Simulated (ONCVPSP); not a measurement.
**Plane-wave convergence, ONCV potential for curium (Cm)**

Cm (Z = 96), optimised norm-conserving Vanderbilt (ONCV), made with ONCVPSP 4.0.1 (PBE, scalar-relativistic). Core [Xe] 4f14 5d10 6s2, reference 5f7 6p6 6d2 7s1. Waves: 7s: rc 3.55 bohr, ncon 5, nbas 8, qcut 1.9 1/bohr, 2 projectors, debl 2.3 Ha; 6p: rc 2.60 bohr, ncon 3, nbas 8, qcut 4.3 1/bohr, 2 projectors, debl 0.5 Ha; 6d: rc 3.55 bohr, ncon 4, nbas 9, qcut 4.2 1/bohr, 3 projectors, debl 3 Ha; 5f: rc 1.00 bohr, ncon 4, nbas 8, qcut 12.8 1/bohr, 2 projectors, debl 1 Ha. Local part: polynomial inside 0.70 bohr (lpopt 5, dvloc0 0 Ha). Core correction: Teter function, fcfact 4.25, rcfact 1.15.

In the p channel the program set the typed energies aside and used -0.928, 0.250 Ha.

Problem. For each optimised wave give the share of its norm inside rc, the residual kinetic energy above qcut (Ha) and the cutoffs (Ha) for errors of 10, 1, 0.1 and 0.01 mHa per electron.

Solution.

```tsv
wave	norm inside rc	residual KE	10 mHa	1 mHa	0.1 mHa	0.01 mHa
7s	0.453	2.2e-03	1.2	2.8	9.6	12.3
s projector 2	0.216	3.9e-01	7.9	14.0	16.3	18.2
6p	0.931	5.4e-07	4.5	5.9	7.0	8.1
p projector 2	0.162	1.6e-05	4.0	5.5	6.9	13.5
6d	0.638	1.7e-07	3.8	5.2	6.4	7.3
d projector 2	0.182	1.6e-04	5.7	7.3	10.1	23.6
d projector 3	0.144	3.1e-03	8.9	11.1	16.0	37.9
5f	0.400	3.0e-04	61.2	74.6	132.6	265.6
f projector 2	0.047	5.7e-05	48.4	65.4	78.8	115.0
```

The occupied waves need 75 Ha and 133 Ha for 1 and 0.1 mHa. Note: ghosts flagged at negative energy: s at -999.7 eV, s at -227.6 eV, p at -520.1 eV, d at -215.0 eV; GHOST(+) flagged for s at 41.3 eV, p at 68.4 eV. A true bound ghost makes a file unfit for plane-wave use. 1 of 4 tests not solved or not reliable.

Time and hardware: the ONCVPSP run behind this took 7.2 s of wall time on one thread (processor not recorded).
